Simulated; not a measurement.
Reaction (formal hydrolysis of a Ga–Cl bond): `CC(C)[O][GaH][Cl]` + H₂O → `CC(C)[O][GaH][OH]` + HCl

Gas-phase electronic energies from the program, PBE0-D4/def2-TZVP geometries. CBS: MP2 limit from def2 TZ/QZ plus the TZ coupled-cluster correction, frozen cores. This one scheme is used for every species. Functionals use def2-TZVPP. B3LYP here is the variant with VWN-RPA as its local correlation; programs differ in this. For Ga outer-core shells are correlated without core-valence functions, which leaves a few kJ/mol of doubt a bond. Scalar relativity is left out up to krypton. Each species was taken in one conformer, which may not be the lowest.

`CC(C)[O][GaH][Cl]`:

Cartesian coordinates in Å:
```
C -0.299 -0.802 1.269
C 0.230 0.474 0.643
C -0.856 1.267 -0.058
O 1.318 0.209 -0.226
Ga 1.368 -0.733 -1.717
Cl -0.416 -1.677 -2.457
H -0.757 -1.444 0.512
H -1.058 -0.577 2.023
H 0.510 -1.352 1.754
H 0.654 1.099 1.440
H -0.437 2.171 -0.507
H -1.326 0.670 -0.844
H -1.633 1.566 0.649
H 2.703 -0.870 -2.482
```

H₂O:

Z-matrix (Å, degrees):
```
O
H 1 0.960
H 1 0.960 2 105.1
```

`CC(C)[O][GaH][OH]`:

```xyz
15

C     1.379   -0.989    0.104
C    -0.130   -0.874    0.232
C    -0.824   -0.985   -1.113
O    -0.499    0.310    0.905
Ga   -0.188    1.975    0.346
O    -0.827    3.164    1.505
H     1.667   -1.953   -0.323
H     1.852   -0.891    1.083
H     1.771   -0.204   -0.552
H    -0.482   -1.697    0.869
H    -0.475   -0.200   -1.793
H    -1.905   -0.884   -0.992
H    -0.619   -1.949   -1.585
H     0.527    2.435   -0.946
H    -1.245    2.743    2.260
```

HCl:

Z-matrix (Å, degrees):
```
Cl
H 1 1.279
```

Question: Is it downhill or uphill in electronic energy at CCSD(T)/CBS, and by how much? (Best estimate.)

Answer: The calculation gave: Uphill: ΔE = +0.66 eV.

Question: What do these levels give: r2SCAN-D4, B3LYP-D4, ωB97X-V, ωB97M-V, PBE, r2SCAN, PBE0, MP2/def2-TZVPP, SCS-MP2/def2-TZVPP, SCS-MP2/def2-QZVPP, MP2/CBS(def2), CCSD/CBS(def2)? (Estimate.)

Answer: Computed: r2SCAN-D4 0.66, B3LYP-D4 0.67, ωB97X-V 0.65, ωB97M-V 0.67, PBE 0.63, r2SCAN 0.65, PBE0 0.69, MP2/def2-TZVPP 0.64, SCS-MP2/def2-TZVPP 0.61, SCS-MP2/def2-QZVPP 0.63, MP2/CBS(def2) 0.68, CCSD/CBS(def2) 0.67 eV.

Largest T1 diagnostic among the species: 0.014.

From PBE to PBE0 (25 % exact exchange), in def2-TZVPP and without D4, ΔE moves by +0.05 eV. In def2-TZVPP, CCSD(T) changes the Hartree–Fock value by −0.11 eV (the triples alone add −0.00 eV) and MP2 changes it by −0.09 eV.

Wall times of runs on species here (2 to 15 atoms): B97M-V/def2-TZVPP single point (2 runs), 0.55 to 0.7 s each on 2 threads; CCSD(T)/def2-QZVPP single point (2 runs), 0.95 to 1.4 s each on 2 threads; wB97X-V/def2-TZVPP single point (4 runs), 0.5 to 10 s each on 2 threads, plus one NVIDIA H100 GPU for 2 of the runs; wB97M-V/def2-TZVPP single point (4 runs), 0.55 to 12 s each on 2 threads, plus one NVIDIA H100 GPU for 2 of the runs; CCSD(T)/def2-TZVPP single point (4 runs), 0.25 to 16 s each on 2 threads, plus one NVIDIA H100 GPU for 2 of the runs; PBE0-D4/def2-TZVP relaxation (4 runs), 0.65 to 90 s each on 2 threads, plus one NVIDIA H100 GPU for 2 of the runs. The processor was AMD EPYC 7R13 (where recorded). Some hosts and some GPUs were shared with other jobs. The program was a development build.
